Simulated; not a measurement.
Reactions of C3H7NOSi (`C=CN([SiH3])C=O`).

Calculated with an electronic-structure code (gas phase, PBE0-D4/def2-TZVP geometries, no zero-point term in ΔE). CCSD(T)/CBS adds triple-zeta CCSD(T) − MP2 to the extrapolated MP2 energy (def2 sets, frozen cores). This one scheme is used for every species. Functionals use def2-TZVPP. B3LYP here is the variant with VWN-RPA as its local correlation; programs differ in this. One conformer a species, not always the lowest.

```json
{"reaction": "`C=CN([SiH3])C=O` + `O[SiH2][SiH2]O` → `O=CO[SiH2][SiH2]O` + `C=CN[SiH3]`", "PBE-D4 (eV)": "-0.09", "B3LYP-D4 (eV)": "-0.10", "CCSD(T)/CBS(def2) (eV)": "-0.04"}
{"reaction": "`C=CN([SiH3])C=O` + `[SiH3]CS` → `C=CSC[SiH3]` + `O=CN[SiH3]`", "PBE-D4 (eV)": "-0.15", "B3LYP-D4 (eV)": "-0.14", "CCSD(T)/CBS(def2) (eV)": "-0.14"}
{"reaction": "`C=CN([SiH3])C=O` + `OC[SiH2]O` → `O=C[SiH](O)CO` + `C=CN[SiH3]`", "PBE-D4 (eV)": "0.53", "B3LYP-D4 (eV)": "0.51", "CCSD(T)/CBS(def2) (eV)": "0.49"}
{"reaction": "`C=CN([SiH3])C=O` + `C=CBC=C` → `C=CB(C=C)C=C` + `O=CN[SiH3]`", "PBE-D4 (eV)": "-0.52", "B3LYP-D4 (eV)": "-0.55", "CCSD(T)/CBS(def2) (eV)": "-0.60"}
```

Largest T1 diagnostic: 0.015, for `O=CN[SiH3]`.

Wall-clock times of runs on species here: PBE0-D4/def2-TZVP vibrational analysis (5 runs), 86 s to 3 min each. They ran on 2 threads of various AMD EPYC and Arm Neoverse processors (where recorded), plus one NVIDIA H100 GPU for one of the runs. Some shared hosts and GPUs; development build.
